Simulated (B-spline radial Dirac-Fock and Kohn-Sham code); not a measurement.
# Atomic SCF run for Cm

ΔSCF core binding energies without Breit or QED terms, calculated with a radial B-spline solver. Keys: rel is the Hamiltonian (dirac, or spin-free x2c and nr, where L3 and M5 stand for the whole 2p and 3d shells), method is hf or an exchange,correlation pair (spin-unpolarised, also for the hole states), nuc the nuclear model, radius_factor scales its radius, rmax is the box in bohr, h the logarithmic mesh step, order the B-spline order, points the quadrature points per cell, c_factor scales the speed of light, and damp, ndamp, maxit and tol steer the iteration. The run stops when the commutator error falls below 10·tol·max(1, Z/10), or the numerical noise floor, and the energy has settled to about 1e-8 Ha; the virial ratio is −V/T.

Input (task.json):

```json
{"items": [{"Z": 96, "q": 0, "cfg": [[1, 0, 2], [2, 0, 2], [2, 1, 6], [3, 0, 2], [3, 1, 6], [3, 2, 10], [4, 0, 2], [4, 1, 6], [4, 2, 10], [4, 3, 14], [5, 0, 2], [5, 1, 6], [5, 2, 10], [5, 3, 7], [6, 0, 2], [6, 1, 6], [6, 2, 1], [7, 0, 2]], "A": 247, "rrms": 5.8153, "do": "settings", "holes": ["K", "L3", "M5"],
  "settings": [{"rel": "dirac", "method": "hf", "nuc": "fermi", "radius_factor": 1.0, "rmax": 45.0, "h": 0.3, "order": 6, "points": 10, "c_factor": 1.0, "maxit": 60, "damp": 0.5, "ndamp": 3, "tol": 1e-08}]}]}
```

Command: `python xray2_run.py task.json out`

Ground-state iterations:

```
iter   energy (Ha)        error
   1   -31302.40480653  4.31e+00
   2   -31315.38368346  6.54e-01
   3   -31323.49262028  1.96e-01
   4   -31324.31404024  6.83e-02
   5   -31324.45259316  2.81e-02
   6   -31324.47681716  1.08e-02
   7   -31324.47954571  3.38e-03
   8   -31324.48025556  1.89e-03
   9   -31324.48043838  2.89e-04
  10   -31324.48044601  6.16e-05
  11   -31324.48044635  6.90e-06
  12   -31324.48044636  1.01e-06
  13   -31324.48044636  2.86e-07
```

The ground state converged in 13 iterations, with total energy -31324.48045 Ha, virial ratio 1.79877 and highest orbital energy -4.81 eV. ΔSCF binding energies: K (1s) 129094.1 eV, L3 (2p3/2) 19045.6 eV, M5 (3d5/2) 4027.3 eV.
